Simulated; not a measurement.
An input meant for ReO3F (charge 0, singlet).

```yaml
crystal:
  periodic: [false, false, false]
  atoms:
    - {symbol: Re, position_ang: [0.005568, 0.009591, 0.003993]}
    - {symbol: O, position_ang: [0.034216, 0.023339, 1.692499]}
    - {symbol: O, position_ang: [1.599777, 0.049178, -0.551881]}
    - {symbol: O, position_ang: [-0.772688, 1.412778, -0.522736]}
    - {symbol: F, position_ang: [-0.866872, -1.494885, -0.621875]}
basis:
  gaussian: {orbitals: def2-SVPD}
magnetization: {spin_polarized: true, initial_magnetization: 1}
hamiltonian: {xc: {name: wB97M-V}}
```

```sh
$ dft run in.yaml --threads 4 --pin off --events-out ev --progress --plain --max-ram 3916MiB
```

(1) Predict how the program answers.

## Answers

(1) The input was rejected before any iteration. The number of unpaired electrons doesn't fit the electron count.
```
Error: a molecule whose nuclei and cores have a total charge of 48 cannot have a net charge of 0 together with 1 unpaired electrons
```

Time and hardware: the run behind this (5 atoms in its input) lasted 0.05 s of wall time on 4 threads of Arm Neoverse V2. The host was shared, so the time is rough. The program was a development build.
